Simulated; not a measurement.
All-electron atom: neutral boron in [He] 2s2 2p1. Calculated with a radial shooting solver on a logarithmic mesh with Libxc functionals: Dirac Kohn-Sham, BLYP, spin-unpolarised, spherical densities, point nucleus; open shells fill j = l - 1/2 first.

Unscreened Slater integrals over Kohn-Sham orbitals (cm^-1). Large and small components are both included. Empty in this configuration: 2p3/2.

| integral | value |
|---|---|
| F0(2p1/2,2p1/2) | 88612 |
| F0(2p1/2,2s1/2) | 94873 |
| G1(2p1/2,2s1/2) | 57865 |
| F0(2p1/2,1s1/2) | 130060 |
| G1(2p1/2,1s1/2) | 10347 |
| F0(2p1/2,2p3/2) | 88590 |
| G2(2p1/2,2p3/2) | 39200 |
| F0(2s1/2,2s1/2) | 102420 |
| F0(2s1/2,1s1/2) | 145700 |
| G0(2s1/2,1s1/2) | 9873.8 |
| F0(2s1/2,2p3/2) | 94848 |
| G1(2s1/2,2p3/2) | 57851 |
| F0(1s1/2,1s1/2) | 629590 |
| F0(1s1/2,2p3/2) | 129990 |
| G1(1s1/2,2p3/2) | 10335 |
| F0(2p3/2,2p3/2) | 88568 |
| F2(2p3/2,2p3/2) | 39194 |

The run behind this needed 0.05 s of wall time on one thread (processor not recorded).
